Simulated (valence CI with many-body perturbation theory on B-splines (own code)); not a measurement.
Results of a calculation; reference values are marked as such.
**Sensitivity of CI+MBPT for Ts86+**

Method: configuration interaction combined with many-body perturbation theory (CI+MBPT): three valence electrons over a frozen Dirac-Fock core [Ar] 3d10, a basis of 6 s, 6 p, 5 d, 3 f, 1 g functions for each j, with the one-electron correlation potential Σ1 (screened to all orders), the two-electron term Σ2, the three-electron term Σ3, Breit, model QED; selected single and double excitations, second order for the rest, scaled by the run's own slope (own B-spline code, finite nucleus).

No measured spectrum was set against this ion. As an estimate, large intervals hold to a few tenths of a per cent, small ones and those within an open d or f shell to about a per cent. The start configuration was taken from a lighter ion of the sequence.

The reference run has the lowest level (4s^2 4p1/2) J=1/2 and an ionisation energy of 8895.23 eV. Its largest variational space holds 2723 state functions.

Levels are named by their leading jj configuration (3d3/2^4 stands for four electrons in 3d with j = 3/2), which in mixed levels can hold well under half, so a name can repeat and another be missing. Letters in brackets count levels of one name in rising energy.

```tsv
Level	Reference (cm⁻¹)	Shift (cm⁻¹)
(4s 4p1/2^2) J=1/2	1784610	+755
(4s^2 4p3/2) J=3/2	10171500	-1554
(4s 4p1/2 4p3/2) J=3/2 [a]	11724800	-798
(4s 4p1/2 4p3/2) J=5/2	11864500	-802
(4s 4p1/2 4p3/2) J=3/2 [b]	12027600	-802
(4s 4p1/2 4p3/2) J=1/2	12053100	-811
(4s^2 4d3/2) J=3/2	12826200	-765
(4p1/2^2 4p3/2) J=3/2	13809900	-58
(4s 4p1/2 4d3/2) J=3/2 [a]	14244800	+5.2
(4s 4p1/2 4d3/2) J=5/2	14385600	+0.8
(4s^2 4d5/2) J=5/2	14529500	-1595
(4s 4p1/2 4d3/2) J=1/2	14584000	-10
```

The ionisation energy moves by -0.87 eV.

(1) Which of these changes was made?
A. scale of Σ1 1 → -1
B. averaging of valence orbitals over low configurations on → off
C. shift of the energy in Σ1 (hartree) 0 → -132.017
D. Breit term on → off; QED terms on → off

Answers

(1) C. shift of the energy in Σ1 (hartree) 0 → -132.017.

Time and hardware: 4 timed runs behind this took 23 to 24 s of wall time each, on one thread of Arm Neoverse V1. The hosts were shared with other jobs, which can slow a run.
